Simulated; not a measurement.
# Worked example: HI + C3H10Si → SiH4 + C3H7I

Species: HI, singlet; C3H10Si `CC(C)[SiH3]`, singlet; SiH4 (silane) `[SiH4]`, singlet; C3H7I (2-iodopropane) `CC(C)I`, singlet. The partners trade I for SiH3: H–I and C–SiH3 bonds give way to H–SiH3 and C–I.

Shapes, held fixed at every level: PBE0-D4/def2-TZVP. Programs: an electronic-structure code. The zero-point and thermal change to 298 K, harmonic and unscaled (PBE0-D4/def2-TZVP), is +2.4 kJ/mol.

At CCSD(T)/def2-TZVPP; 1 Eh = 2625.50 kJ/mol:

| species | energy (Eh) |
| --- | --- |
| HI | -297.737430 |
| C3H10Si | -409.165255 |
| SiH4 | -291.435642 |
| C3H7I | -415.460775 |

Question: Work out ΔH(298 K) of the reaction at this level.

Answer: 
1. Products less reactants: (-291.435642) + (-415.460775) − [(-297.737430) + (-409.165255)] = 0.006268 Eh = +16.5 kJ/mol.
2. With the thermal change: +16.5 + (+2.4) = +18.9 kJ/mol.

Other levels give +13.8 (MP2/def2-TZVPP) to +23.3 kJ/mol (PBE0-D4/def2-TZVPP). No measured value is set beside it here. For atoms past krypton def2 sets carry core potentials with scalar relativity. Correlated rows may include outer-core shells of I, which these sets cover unevenly.

Cost: 24 timed runs behind this (inputs of 2 to 14 atoms) needed 0.35 s to 2.6 min of wall time each (median 2.9 s), on 2 to 4 threads of AMD EPYC 7B13 or Arm Neoverse V2 (where recorded). Some hosts were shared with other jobs. The program was a development build.
